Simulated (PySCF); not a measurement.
Isomers of C8H11N.

All values: PBE0/pcSseg-1 (PySCF) at GFN2-xTB geometries, gas phase, one conformer each.

Question: Rank by HOMO energy, lowest first.
A. `[CH:1]#[C:2][CH2:3][C@@H:4]([CH3:5])[C@@H:6]([CH3:7])[C:8]#[N:9]` with C2–C3–C4–C5 174°, C3–C4–C6–C7 172°
B. `[CH2:1]=[CH:2][C@@H:3]1[CH2:4][CH2:5][CH2:6][C@H:7]1[C:8]#[N:9]` with C1–C2–C3–C4 -124°, C2–C3–C4–C5 -157°, C3–C4–C5–C6 43°, C4–C5–C6–C7 -34°, C5–C6–C7–C8 -108°
C. `C[C@@H]1C[C@H]2C[C@@H]1[C@@H]2C#N`
D. `[CH:1]#[C:2][C@@H:3]1[CH2:4][C@@H:5]([CH3:6])[CH2:7][CH:8]=[N:9]1` with C2–C3–C4–C5 -73°, C3–C4–C5–C6 177°, C4–C5–C7–C8 43°, C5–C7–C8–N9 -14°
E. `CN(C)c1ccccc1`
F. `[CH2:1]=[CH:2]/[CH:3]=[CH:4]\[C:5](=[CH2:6])/[CH:7]=[N:8]\[CH3:9]` with C1–C2–C3–C4 -177°, C3–C4–C5–C6 -163°, C4–C5–C7–N8 -130°

Answer: C (-8.63 eV), A (-8.01 eV), B (-7.75 eV), D (-6.88 eV), F (-6.45 eV), E (-5.53 eV).

Question: Rank by the lowest IAO charge on any atom, lowest value first.
A. `[CH3:1][NH:2][c:3]1[cH:4][cH:5][cH:6][cH:7][c:8]1[CH3:9]` with C1–N2–C3–C4 -14°
B. `c1c(N(C)C)cccc1`
C. `N#C[C@@H]1C[C@@H]2CC[C@H]1C2`

Answer: A (-0.428 e), B (-0.304 e), C (-0.275 e).

Question: Rank by the highest Hirshfeld charge on any atom, lowest value first.
A. `[CH2:1]=[CH:2]/[CH:3]=[CH:4]\[C:5](=[CH2:6])/[CH:7]=[N:8]\[CH3:9]` with C1–C2–C3–C4 -177°, C3–C4–C5–C6 -163°, C4–C5–C7–N8 -130°
B. `[CH2:1]=[CH:2][C@@H:3]1[CH2:4][CH2:5][CH2:6][C@H:7]1[C:8]#[N:9]` with C1–C2–C3–C4 -124°, C2–C3–C4–C5 -157°, C3–C4–C5–C6 43°, C4–C5–C6–C7 -34°, C5–C6–C7–C8 -108°
C. `[CH3:1][NH:2][c:3]1[cH:4][cH:5][cH:6][cH:7][c:8]1[CH3:9]` with C1–N2–C3–C4 -14°

Answer: A (+0.050 e), B (+0.083 e), C (+0.117 e).

All values together:

```json
{"SMILES": "N#C[C@]12CCC[C@H](C1)C2", "μ (D)": "4.50", "HOMO (eV)": "-8.57", "LUMO (eV)": "0.72", "lowest IAO charge (e)": "-0.264 (C)", "highest IAO charge (e)": "+0.150 (H)", "lowest Hirshfeld charge (e)": "-0.239 (N)", "highest Hirshfeld charge (e)": "+0.081 (C)"}
{"SMILES": "C#CC[C@@H](C)[C@@H](C)C#N", "μ (D)": "3.83", "HOMO (eV)": "-8.01", "LUMO (eV)": "0.75", "lowest IAO charge (e)": "-0.425 (C)", "highest IAO charge (e)": "+0.201 (H)", "lowest Hirshfeld charge (e)": "-0.231 (N)", "highest Hirshfeld charge (e)": "+0.092 (C/H)"}
{"SMILES": "C=C[C@@H]1CCC[C@H]1C#N", "μ (D)": "4.22", "HOMO (eV)": "-7.75", "LUMO (eV)": "0.08", "lowest IAO charge (e)": "-0.314 (C)", "highest IAO charge (e)": "+0.170 (H)", "lowest Hirshfeld charge (e)": "-0.240 (N)", "highest Hirshfeld charge (e)": "+0.083 (C)"}
{"SMILES": "C=C/C=C\\C(=C)/C=N\\C", "μ (D)": "1.72", "HOMO (eV)": "-6.45", "LUMO (eV)": "-1.61", "lowest IAO charge (e)": "-0.315 (C)", "highest IAO charge (e)": "+0.157 (H)", "lowest Hirshfeld charge (e)": "-0.148 (N)", "highest Hirshfeld charge (e)": "+0.050 (H)"}
{"SMILES": "CC(C)c1ccncc1", "μ (D)": "2.82", "HOMO (eV)": "-7.24", "LUMO (eV)": "-0.58", "lowest IAO charge (e)": "-0.413 (C)", "highest IAO charge (e)": "+0.154 (H)", "lowest Hirshfeld charge (e)": "-0.170 (N)", "highest Hirshfeld charge (e)": "+0.050 (H)"}
{"SMILES": "C[C@@H]1C[C@H]2C[C@@H]1[C@@H]2C#N", "μ (D)": "4.47", "HOMO (eV)": "-8.63", "LUMO (eV)": "0.88", "lowest IAO charge (e)": "-0.419 (C)", "highest IAO charge (e)": "+0.156 (H)", "lowest Hirshfeld charge (e)": "-0.237 (N)", "highest Hirshfeld charge (e)": "+0.084 (C)"}
{"SMILES": "N#C[C@@H]1C[C@@H]2CC[C@H]1C2", "μ (D)": "4.27", "HOMO (eV)": "-8.72", "LUMO (eV)": "0.63", "lowest IAO charge (e)": "-0.275 (C)", "highest IAO charge (e)": "+0.170 (H)", "lowest Hirshfeld charge (e)": "-0.236 (N)", "highest Hirshfeld charge (e)": "+0.087 (C)"}
{"SMILES": "C#C[C@@H]1C[C@@H](C)CC=N1", "μ (D)": "2.42", "HOMO (eV)": "-6.88", "LUMO (eV)": "-0.05", "lowest IAO charge (e)": "-0.417 (C)", "highest IAO charge (e)": "+0.200 (H)", "lowest Hirshfeld charge (e)": "-0.160 (N)", "highest Hirshfeld charge (e)": "+0.090 (H)"}
{"SMILES": "CN(C)c1ccccc1", "μ (D)": "2.07", "HOMO (eV)": "-5.53", "LUMO (eV)": "0.13", "lowest IAO charge (e)": "-0.304 (C)", "highest IAO charge (e)": "+0.149 (H)", "lowest Hirshfeld charge (e)": "-0.080 (C)", "highest Hirshfeld charge (e)": "+0.051 (H)"}
{"SMILES": "CNc1ccccc1C", "μ (D)": "2.01", "HOMO (eV)": "-5.64", "LUMO (eV)": "0.22", "lowest IAO charge (e)": "-0.428 (C)", "highest IAO charge (e)": "+0.259 (H)", "lowest Hirshfeld charge (e)": "-0.123 (N)", "highest Hirshfeld charge (e)": "+0.117 (H)"}
```

Conformers: `[CH:1]#[C:2][CH2:3][C@@H:4]([CH3:5])[C@@H:6]([CH3:7])[C:8]#[N:9]` with C2–C3–C4–C5 174°, C3–C4–C6–C7 172°; `[CH2:1]=[CH:2][C@@H:3]1[CH2:4][CH2:5][CH2:6][C@H:7]1[C:8]#[N:9]` with C1–C2–C3–C4 -124°, C2–C3–C4–C5 -157°, C3–C4–C5–C6 43°, C4–C5–C6–C7 -34°, C5–C6–C7–C8 -108°; `[CH2:1]=[CH:2]/[CH:3]=[CH:4]\[C:5](=[CH2:6])/[CH:7]=[N:8]\[CH3:9]` with C1–C2–C3–C4 -177°, C3–C4–C5–C6 -163°, C4–C5–C7–N8 -130°; `[CH3:1][CH:2]([CH3:3])[c:4]1[cH:5][cH:6][n:7][cH:8][cH:9]1` with C1–C2–C4–C5 -62°; `[CH:1]#[C:2][C@@H:3]1[CH2:4][C@@H:5]([CH3:6])[CH2:7][CH:8]=[N:9]1` with C2–C3–C4–C5 -73°, C3–C4–C5–C6 177°, C4–C5–C7–C8 43°, C5–C7–C8–N9 -14°; `[CH3:1][NH:2][c:3]1[cH:4][cH:5][cH:6][cH:7][c:8]1[CH3:9]` with C1–N2–C3–C4 -14°.

Time and hardware: 10 timed runs behind this (PBE0/pcSseg-1 NMR shielding; inputs of 20 atoms) needed 30 to 87 s of wall time each (median 36 s), on one thread of various Arm Neoverse processors (where recorded). Some hosts were shared, so the times are rough.
